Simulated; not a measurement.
Input (PBE0/def2-QZVPP):
A basis named .json is the Basis Set Exchange file of that set.

Input:
```yaml
crystal:
  periodic: [false, false, false]
  atoms:
    - {symbol: C, position_ang: [0.00751336, 1.37087273, 0.17539980]}
    - {symbol: C, position_ang: [-1.14438497, 0.35348504, 0.23860383]}
    - {symbol: S, position_ang: [-0.00513306, -1.04373398, -0.26528146]}
    - {symbol: C, position_ang: [1.14640594, 0.33962309, 0.24881721]}
    - {symbol: H, position_ang: [0.00839729, 2.10697436, 0.97620320]}
    - {symbol: H, position_ang: [0.01493500, 1.89327114, -0.78020484]}
    - {symbol: H, position_ang: [-1.99362645, 0.46471405, -0.42827414]}
    - {symbol: H, position_ang: [-1.47835350, 0.10685418, 1.24474232]}
    - {symbol: H, position_ang: [2.00284367, 0.44053075, -0.41045608]}
    - {symbol: H, position_ang: [1.46838097, 0.08902300, 1.25788018]}
    - {symbol: H, position_ang: [0.00234600, -0.78550894, -1.59231227]}
basis:
  gaussian:
    orbitals: def2-QZVPP.json
hamiltonian:
  xc: {name: PBE0}
total_charge: 1
```

Output:

```
Functional definition: PBE0
integrals: 0.55 GiB planned
1335 factors; their error is unknown
mean field: 4.67 GiB planned
mean field evaluation 1: about -14029.5261 eV, gradient 8.6e1 eV
mean field evaluation 2: about -14005.6288 eV, gradient 1.3e2 eV
mean field evaluation 4: about -14046.9173 eV, gradient 4.5e0 eV
mean field evaluation 8: about -14046.9625 eV, gradient 4.5e-2 eV
mean field evaluation 16: about -14046.9707 eV, gradient 2.8e-5 eV
mean field -14046.97068342 eV, -516.2166512370 hartree, gradient 2.8e-5 eV, S^2 0.000000; 0 other end points of the search recorded, 0 dependent functions left out
reference -14046.97071752 eV, -516.2166524903 hartree; 20, 20 occupied and 431, 431 virtual orbitals, 1335 factors
Total energy: -14046.97071752 eV, -516.2166524903 hartree
```

It need not be the lowest isomer of its formula.
